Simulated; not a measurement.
Results of a calculation; reference values are marked as such.
Problem. The mean radii <r> (bohr) of the occupied orbitals of an atom or ion are listed with their occupations. Code: a radial shooting solver on a logarithmic mesh with Libxc functionals. Model: non-relativistic Kohn-Sham, LDA (Slater exchange, Perdew-Wang correlation), spin-polarised, spherical densities, point nucleus.

orbital  occ.      <r>
1s up       1  0.01609
1s down     1  0.01609
2s up       1  0.06715
2s down     1  0.06715
2p up       3  0.05659
2p down     3  0.05660
3s up       1   0.1637
3s down     1   0.1636
3p up       3   0.1548
3p down     3   0.1547
3d up       5   0.1337
3d down     5   0.1336
4s up       1   0.3126
4s down     1   0.3127
4p up       3   0.3069

Name the element and its charge. Open shells, if any, are filled with parallel spins first.

Solution. Z = 94, plutonium, charge +61: Pu61+ in [Ar] 3d10 4s2 4p3. The 1s radius gives Z: for a bare nucleus <r> = 1.5/Z, 0.01596 bohr for Z = 94, and screening makes it slightly larger (0.01609 here). The occupations add up to 33, and the charge is Z minus that.

Timing: the run behind this took 0.15 s of wall time on one thread (processor not recorded).
